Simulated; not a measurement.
The numbers below are computed, except where a source is named.
All-electron atom: Hs4+ in [Rn] 5f14 6d4. Level of theory: Dirac Kohn-Sham, exchange-only LDA, spin-unpolarised, spherical densities, point nucleus; open shells fill j = l - 1/2 first (a radial shooting solver on a logarithmic mesh with Libxc functionals).

Spin-orbit splittings of the eigenvalues, e(l+1/2) - e(l-1/2), with zeta = 2 splitting/(2l+1) and mean radii in bohr:

shell  occ.  splitting (eV)  zeta (eV)  <r> j=l-1/2  <r> j=l+1/2
2p        6            8857       5905      0.03384      0.04656
3p        6            2125       1416       0.1056       0.1283
3d       10           378.0      151.2       0.1095       0.1158
4p        6           596.4      397.6       0.2404       0.2825
4d       10           99.50      39.80       0.2743       0.2857
4f       14           28.81      8.232       0.2656       0.2710
5p        6           166.2      110.8       0.4974       0.5825
5d       10           23.85      9.538       0.6226       0.6493
5f       14           4.505      1.287       0.7925       0.8129
6p        6           31.22      20.81        1.107        1.343
6d        4           2.589      1.036        1.731        1.820
7p        0           5.429      3.620        2.614        3.053

The run behind this took 0.25 s on one thread (processor not recorded).
